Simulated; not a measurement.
The gradient vanishes at this geometry of Si(Me)3(Vi).

```xyz
18

C      2.1728    -0.9480     1.1574
C      1.5189     0.2300     0.6341
Si    -0.2070     0.2032    -0.1325
C     -0.6608     1.9594    -0.6827
C     -1.4557    -0.4296     1.1520
C     -0.2152    -0.9783    -1.6202
H      2.8133    -1.5937     0.5263
H      2.0600    -1.2628     2.2127
H      2.0489     1.2091     0.6802
H     -1.6720     1.9855    -1.1392
H      0.0593     2.3422    -1.4351
H     -0.6601     2.6614     0.1766
H     -1.5138     0.2488     2.0275
H     -2.4715    -0.5090     0.7111
H     -1.1634    -1.4350     1.5190
H      0.4737    -0.6300    -2.4167
H      0.1053    -1.9951    -1.3133
H     -1.2327    -1.0582    -2.0572
```
Charge 0, spin multiplicity 3.

A frequency calculation with PBE/def2-SVP, unrestricted as run follows. What does it show?

Minimum. Modes (cm⁻¹): 44, 124, 144, 156, 168, 170, 191, 201, 217, 302, 349, 411 (the lowest ones). At this level the state lies 59.7 kcal/mol above the end found at multiplicity 1. At this point <S²> = 2.00.
